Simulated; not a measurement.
```yaml
crystal:
  periodic: [false, false, false]
  atoms:
    - {symbol: V, position_ang: [0.000962, -0.000782, 0.001555]}
    - {symbol: C, position_ang: [-0.082886, -0.074766, 1.986852]}
    - {symbol: O, position_ang: [-0.144491, -0.123466, 3.141726]}
    - {symbol: C, position_ang: [0.080507, 0.076803, -1.983230]}
    - {symbol: O, position_ang: [0.135373, 0.131447, -3.138226]}
    - {symbol: C, position_ang: [1.987026, -0.064441, -0.066191]}
    - {symbol: O, position_ang: [3.142523, -0.109031, -0.118952]}
    - {symbol: C, position_ang: [-1.985151, 0.061563, 0.063311]}
    - {symbol: O, position_ang: [-3.141014, 0.106326, 0.107594]}
    - {symbol: C, position_ang: [-0.078740, 1.984639, -0.066477]}
    - {symbol: O, position_ang: [-0.132998, 3.139915, -0.114386]}
    - {symbol: C, position_ang: [0.081925, -1.986469, 0.069943]}
    - {symbol: O, position_ang: [0.136955, -3.141737, 0.116490]}
basis:
  gaussian: {orbitals: def2-TZVP}
magnetization: {spin_polarized: true, initial_magnetization: 3}
hamiltonian: {xc: {name: PBE0}}
scf: {omitted_lower_state_checks: [starts]}
```

```sh
$ dft run in.yaml --threads 4 --pin off --events-out ev --progress --plain --max-ram 9574MiB
```

Output, abridged:

```
Functional definition: PBE0
2493 factors; their error is unknown
mean field evaluation 1: about -44162.4997 eV, gradient 5.2e1 eV
mean field evaluation 2: about -44144.2508 eV, gradient 8.9e1 eV
mean field evaluation 4: about -44170.2757 eV, gradient 1.6e1 eV
mean field evaluation 8: about -44171.2166 eV, gradient 3.3e-1 eV
mean field evaluation 16: about -44171.3554 eV, gradient 4.7e-2 eV
mean field evaluation 32: about -44171.3564 eV, gradient 6.4e-3 eV
mean field -44171.35804937 eV, -1623.2674678923 hartree, gradient 9.3e-6 eV, S^2 3.767712; 0 other end points of the search recorded, 0 dependent functions left out
reference -44171.35808400 eV, -1623.2674691651 hartree; 55, 52 occupied and 362, 365 virtual orbitals, 2493 factors
Total energy: -44171.35808400 eV, -1623.2674691651 hartree
Checks for a lower state left out: starts
```

Hardware: 4 threads of Intel Xeon Platinum 8375C on a shared host. Wall time 1.7 min, peak host memory 4.3 GiB.
